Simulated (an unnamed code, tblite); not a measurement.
Removing and adding an electron: Fe(PH3)2(CO)3 (C3H6FeO3P2). The state is a singlet with charge 0. Geometry: r2SCAN-D4/def2-SVP. The unnamed code, gas phase; energy differences of separate SCF runs; the oxidised species was run as a doublet alone; the reduced species was run as a doublet alone.

```
atom    x (Å)    y (Å)    z (Å)
 Fe1   0.0033   0.0013  -0.0002
  P2  -0.3995  -0.9693   1.9009
  H3   0.6843  -1.3520   2.7397
  H4  -1.1039  -2.2054   1.9222
  H5  -1.1727  -0.2919   2.8848
  P6   0.3942   0.9746  -1.9019
  H7   0.0705   0.3027  -3.1136
  H8   1.7244   1.3498  -2.2403
  H9  -0.2357   2.2158  -2.1974
 C10   1.0352  -1.3523  -0.4753
 O11   1.7129  -2.2430  -0.7882
 C12   0.7037   1.3812   0.8537
 O13   1.1636   2.2874   1.4175
 C14  -1.7225  -0.0345  -0.3768
 O15  -2.8577  -0.0643  -0.6249
```

The xTB rows come from tblite.

```csv
level,−HOMO (eV),vertical IE (eV),−LUMO (eV),vertical EA (eV),HOMO–LUMO gap (eV),IE − EA (eV),remarks
GFN1-xTB,10.43,13.22,7.45,4.82,2.98,8.40,–
PBE-D4/def2-TZVPD,5.20,–,2.28,0.34,2.92,–,HOMO above zero (-1 doublet)
r2SCAN-D4/def2-TZVP,5.29,7.63,1.94,–,3.36,–,–
PBE0-D4/def2-TZVP,6.22,7.43,0.84,–,5.38,–,–
```

**Question.** Estimate the rows for GFN2-xTB, PBE-D4/def2-TZVP, r2SCAN-D4/def2-TZVPD, PBE0-D4/def2-TZVPD.

**Answer.** 
```csv
level,−HOMO (eV),vertical IE (eV),−LUMO (eV),vertical EA (eV),HOMO–LUMO gap (eV),IE − EA (eV),remarks
GFN2-xTB,9.85,12.38,6.90,4.67,2.95,7.71,–
PBE-D4/def2-TZVP,5.15,7.73,2.19,–,2.96,–,–
r2SCAN-D4/def2-TZVPD,5.33,–,1.99,0.18,3.34,–,HOMO above zero (-1 doublet)
PBE0-D4/def2-TZVPD,6.25,–,1.01,0.15,5.24,–,HOMO above zero (-1 doublet)
```

   A HOMO above zero means that the electron is unbound at that level or that self-interaction error raises the level; the energy of removing that electron tells which. Raw xTB energy differences between charge states are shifted by several eV; the methods need an empirical correction for them.

Cost (inputs of 15 atoms): wall time on Arm Neoverse N1. For example: PBE-D4/def2-TZVP single point in the unnamed code (2 runs), 10 to 57 s each on 4 threads; r2SCAN-D4/def2-TZVP single point in the unnamed code (2 runs), 23 s to 2.1 min each on 4 threads; PBE0-D4/def2-TZVPD single point in the unnamed code (2 runs), 37 s to 2.4 min each on 4 threads. Each time covers all that its run computed. The hosts were shared, and the unnamed code was a development build.
